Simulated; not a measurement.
All-electron atom: the mendelevium ion Md2+ in [Rn] 5f13.

Method: Dirac Kohn-Sham, HCTH/407, spin-unpolarised, spherical densities, finite nucleus; open shells fill j = l - 1/2 first; Fermi nuclear charge, rms radius 5.89 fm (estimated from 0.836 A^(1/3) + 0.57 fm); computed with a radial shooting solver on a logarithmic mesh with Libxc functionals.

Energy parts (hartree):
part                       energy
total                 -35827.6866
kinetic                46430.3057
electron-nucleus      -94821.6951
Hartree                13153.1503
exchange-correlation    -589.4474

Orbitals (lengths in bohr, moments of r in powers of bohr; <r^-3> diverges for s and p1/2; r(max) is where P^2 peaks):
orbital	occ.	eigenvalue (hartree)	<r^2>	<1/r>	<r^-3>	r(max)
1s1/2	2	-5355.979	0.0001991	146.3	-	0.006782
2s1/2	2	-1038.734	0.002883	37.88	-	0.04185
2p1/2	2	-1006.892	0.001934	37.98	-	0.02891
2p3/2	4	-780.6428	0.003087	25.42	49890	0.03909
3s1/2	2	-270.2232	0.01874	13.61	-	0.1188
3p1/2	2	-255.2239	0.01662	13.55	-	0.1092
3p3/2	4	-201.8087	0.02263	10.21	12910	0.1292
3d3/2	4	-178.1431	0.01676	10.12	2322	0.09848
3d5/2	6	-167.9433	0.01833	9.514	1681	0.1036
4s1/2	2	-72.77906	0.08524	5.843	-	0.2633
4p1/2	2	-65.73585	0.08383	5.743	-	0.2582
4p3/2	4	-51.14857	0.1093	4.596	3590	0.2958
4d3/2	4	-40.01434	0.1060	4.427	619.0	0.2822
4d5/2	6	-37.43483	0.1137	4.214	434.4	0.2925
4f5/2	6	-22.73782	0.1021	3.980	113.4	0.2433
4f7/2	8	-22.01564	0.1056	3.900	104.6	0.2477
5s1/2	2	-17.16662	0.3463	2.660	-	0.5341
5p1/2	2	-14.22446	0.3676	2.550	-	0.5440
5p3/2	4	-10.40648	0.4804	2.108	932.4	0.6186
5d3/2	4	-6.09512	0.5776	1.889	138.3	0.6529
5d5/2	6	-5.53181	0.6241	1.802	94.95	0.6762
5f5/2	6	-0.80666	1.358	1.278	13.35	0.7944
5f7/2	7	-0.72626	1.476	1.235	11.83	0.8118
6s1/2	2	-2.81987	1.692	1.099	-	1.120
6p1/2	2	-1.94043	2.105	0.9758	-	1.211
6p3/2	4	-1.35902	3.064	0.7824	129.8	1.434

The highest occupied level is 5f7/2 at -19.763 eV. The electron density at the nucleus is 1.327e+07 e/bohr^3. The density falls to 0.001 e/bohr^3 at r = 3.48 bohr.

Timing: the calculation behind this took 0.27 s of wall time on one thread (processor not recorded).
